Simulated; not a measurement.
`[SiH3][GeH]([SiH3])[Cl]`. The species carries charge 0 and has multiplicity 1.

```xyz
11

Si   -0.001    0.484    1.999
Ge   -0.013    0.795   -0.364
Si   -0.193   -1.195   -1.663
Cl    1.937    1.640   -0.853
H     0.236    1.784    2.675
H    -1.313   -0.071    2.427
H     1.077   -0.474    2.348
H    -1.039    1.860   -0.799
H     0.888   -2.128   -1.256
H    -0.064   -0.867   -3.105
H    -1.514   -1.829   -1.409
```

Q: List the harmonic frequencies (cm⁻¹, unscaled) at PBE0-D4/def2-TZVP. (An estimate is asked.)

A: Computed: 77, 85, 92, 102, 103, 325, 371, 407, 432, 494, 512, 541, 670, 691, 851, 877, 931, 934, 934, 937, 2124, 2217, 2220, 2236, 2238, 2244, 2246.

Q: Is this a minimum?

A: Yes, all 27 modes are real.

Q: Give the ideal-gas thermochemistry at 298.15 K and 1 bar (rigid rotor, harmonic oscillator; point group Cs, symmetry number 1).

A: Zero-point energy 154.9 kJ/mol; H(298) − E = 181.2 kJ/mol; entropy 401.2 J/(mol·K), of which translation 173.0, rotation 120.9, vibration 107.3; G(298) − E = 61.6 kJ/mol. Modes under 100 cm⁻¹ are hindered rotations or soft bends, so the harmonic entropy is rough.

Q: And at 400, 500, 600, 800 and 1000 K?

A: 
| T (K) | H − E (kJ/mol) | S (J/mol/K) | G − E (kJ/mol) |
| --- | --- | --- | --- |
| 400 | 196.0 | 443.8 | 18.5 |
| 500 | 212.3 | 480.1 | -27.7 |
| 600 | 230.1 | 512.4 | -77.4 |
| 800 | 268.7 | 567.9 | -185.6 |
| 1000 | 310.7 | 614.7 | -304.0 |

Wall times of runs on this molecule (11 atoms): PBE0-D4/def2-TZVP relaxation, 20 s; PBE0-D4/def2-TZVP vibrational analysis, 2.4 min. They ran on 4 threads of Intel Xeon Platinum 8488C. The hosts were shared, so the times are rough. The program was a development build.
